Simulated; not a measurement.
Values are calculated unless marked as measured or tabulated.
The neodymium ion Nd+, 59 electrons, occupied as [Kr] 4d10 4f4 5s2 5p5.5 6s1 7s0.5 (fractional occupations, a model configuration). Code: a radial shooting solver on a logarithmic mesh with Libxc functionals. Model: scalar-relativistic Kohn-Sham, MS2 meta-GGA, spin-polarised, spherical densities, finite nucleus; open shells are filled with parallel spins first (spin-orbit coupling, left out, can overturn this in heavy ions); meta-GGA in the generalised Kohn-Sham scheme; Fermi nuclear charge, rms radius 4.9123 fm.

Unscreened Slater integrals over Kohn-Sham orbitals (hartree). They are taken over the spin-up orbitals.

\begin{tabular}{lr}
integral & value \\ \hline
F0(7s,7s) & 0.10875 \\
F0(7s,6s) & 0.13308 \\
G0(7s,6s) & 0.0077175 \\
F0(7s,4f) & 0.14558 \\
G3(7s,4f) & 0.0028441 \\
F0(7s,5p) & 0.14275 \\
G1(7s,5p) & 0.0042984 \\
F0(6s,6s) & 0.24161 \\
F0(6s,4f) & 0.31098 \\
G3(6s,4f) & 0.015758 \\
F0(6s,5p) & 0.29705 \\
G1(6s,5p) & 0.025239 \\
F0(4f,4f) & 0.88732 \\
F2(4f,4f) & 0.40634 \\
F4(4f,4f) & 0.25198 \\
F6(4f,4f) & 0.18045 \\
F0(4f,5p) & 0.61797 \\
F2(4f,5p) & 0.23114 \\
G2(4f,5p) & 0.13883 \\
G4(4f,5p) & 0.10361 \\
F0(5p,5p) & 0.53060 \\
F2(5p,5p) & 0.28661 \\
\end{tabular}

Derived for the open shells (J is the average intra-shell exchange parameter used in DFT+U). 4f: F4/F2 = 0.620, F6/F2 = 0.444, J = (286 F2 + 195 F4 + 250 F6)/6435 = 0.03271 hartree. 5p: J = F2/5 = 0.05732 hartree.

Timing: the run behind this took 0.36 s of wall time on one thread (processor not recorded).
